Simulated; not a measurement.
Basis-set series for C3H9ClSn (`[CH3][Sn]([CH3])([CH3])[Cl]`). Charge 0, multiplicity 1. Sn: def2 effective core potential. The structure was optimised at the PBE0-D4/def2-TZVP level.

```csv
functional,basis,functions,energy (Eh),HOMO (eV),LUMO (eV)
PBE0-D4,def2-SVP,131,-793.76325,-7.73,0.60
PBE0-D4,def2-QZVPP,593,-794.09275,-7.91,-0.12
ωB97M-V,def2-SVP,131,-793.89114,-9.91,2.37
ωB97M-V,def2-QZVPP,593,-794.22876,-10.10,1.07
```

Give the rows for def2-TZVPP. (Estimate.)

Computed: 
| functional | basis | functions | energy (Eh) | HOMO (eV) | LUMO (eV) |
| --- | --- | --- | --- | --- | --- |
| PBE0-D4 | def2-TZVPP | 311 | -794.06975 | -7.89 | 0.20 |
| ωB97M-V | def2-TZVPP | 311 | -794.20629 | -10.08 | 1.75 |

Positive LUMOs are unbound and depend on the basis.

Wall time of a run on this molecule: PBE0-D4/def2-TZVP vibrational analysis, 2.7 min. It ran on one NVIDIA H100 GPU, with 2 threads of AMD EPYC 7R13. Shared host and GPU; development build.
